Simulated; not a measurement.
Reaction (formal exchange of groups at a Ge–B bond): `O[B](F)[GeH3]` + `C#CC` → `CC#[C][GeH3]` + `OBF`

Computed with an electronic-structure code on PBE0-D4/def2-TZVP structures; ΔE is electronic, products minus reactants. CBS: MP2 limit from def2 TZ/QZ plus the TZ coupled-cluster correction, frozen cores. This one scheme is used for every species. DFT in def2-TZVPP. B3LYP here is the variant with VWN-RPA as its local correlation; programs differ in this. For Ge outer-core shells are correlated without core-valence functions, which leaves a few kJ/mol of doubt a bond. Scalar relativity is left out up to krypton. One conformer a species, not always the lowest.

`O[B](F)[GeH3]`:

```xyz
8

O     0.860    1.197    1.359
B     0.005    0.203    1.044
F    -0.662   -0.333    2.057
Ge   -0.321   -0.518   -0.883
H     1.326    1.562    0.604
H    -1.787   -0.332   -1.304
H     0.563    0.235   -1.897
H     0.017   -2.014   -0.980
```

`C#CC`:

Cartesian coordinates in Å:
```
C 0.184 1.267 -1.118
C 0.054 0.373 -0.329
C -0.103 -0.708 0.624
H 0.299 2.061 -1.818
H -0.866 -0.464 1.367
H -0.402 -1.630 0.121
H 0.834 -0.899 1.153
```

`CC#[C][GeH3]`:

Cartesian coordinates in Å:
```
C 2.127 0.756 0.170
C 0.767 0.273 0.058
C -0.368 -0.130 -0.035
Ge -2.145 -0.763 -0.171
H 2.221 1.471 0.991
H 2.440 1.257 -0.750
H 2.819 -0.068 0.358
H -2.217 -1.841 -1.262
H -3.072 0.405 -0.536
H -2.572 -1.361 1.176
```

`OBF`:

Z-matrix (Å, degrees):
```
B
O 1 1.344
F 1 1.332 2 120.3
H 1 1.192 2 120.1 3 -180.0
H 2 0.963 1 113.4 3 -0.0
```

CCSD(T)/CBS gives -7.9 kcal/mol.

Question: Another level gave -5.7 kcal/mol. Which?
A. CCSD/def2-TZVPP
B. PBE/def2-TZVPP
C. MP2/def2-TZVPP
D. B3LYP/def2-TZVPP

Answer: B. PBE -5.7, CCSD/def2-TZVPP -9.3, B3LYP -7.7, MP2/def2-TZVPP -10.8 kcal/mol.

Largest T1 diagnostic among the species: 0.013.

In def2-TZVPP, CCSD(T) changes the Hartree–Fock value by +2.6 kcal/mol (the triples alone add +0.1 kcal/mol) and MP2 changes it by +1.0 kcal/mol. From PBE to PBE0 (25 % exact exchange), in def2-TZVPP and without D4, ΔE moves by −1.1 kcal/mol.

CCSD(T)/CBS has its own doubt, a few kJ/mol and more with outer-core shells, so smaller differences from it don't rank the levels.

Wall-clock times of runs on species here (5 to 10 atoms): PBE0-D4/def2-TZVPP single point (4 runs), 0.75 to 4 s each; PBE0-D4/def2-TZVP relaxation (4 runs), 4.9 to 32 s each; PBE0-D4/def2-TZVP vibrational analysis (3 runs), 21 s to 2.4 min each; CCSD(T)/def2-TZVPP single point (4 runs), 7 s to 2.7 min each. They ran on 2 to 4 threads of Arm Neoverse V1 or Arm Neoverse V2 (where recorded). Some hosts were shared with other jobs. The program was a development build.
